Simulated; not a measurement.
Z-matrix (Å, degrees):
```
C
Si 1 1.872
H 1 1.093 2 110.9
H 1 1.093 2 111.6 3 120.6
H 1 1.093 2 110.6 3 -119.6
C 2 1.868 1 111.5 3 -58.2
H 2 1.489 1 109.9 3 -178.8
H 2 1.493 1 108.9 3 63.3
Sb 6 2.173 2 113.0 1 -52.2
H 6 1.093 2 110.6 1 67.2
H 6 1.091 2 110.3 1 -173.4
H 9 1.710 6 94.9 2 -125.0
H 9 1.713 6 94.4 2 -33.7
```

Charge 0, multiplicity 1. Sb takes the def2 core potential.

List the PBE/def2-TZVPP orbital energies in eV. (An estimate is asked.)

The program gave: Occupied: -1779.23, -268.95, -268.57, -149.40, -136.97, -102.29, -102.29, -102.16, -93.71, -93.70, -93.69, -32.67, -32.66, -32.56, -32.55, -32.49, -17.62, -16.94, -13.73, -12.16, -10.43, -10.11, -9.84, -8.68, -8.10, -7.73, -7.54, -7.36, -6.08. Lowest empty: -1.09, -0.84, -0.13, 0.52, 0.81, 1.28, 1.34, 1.58.
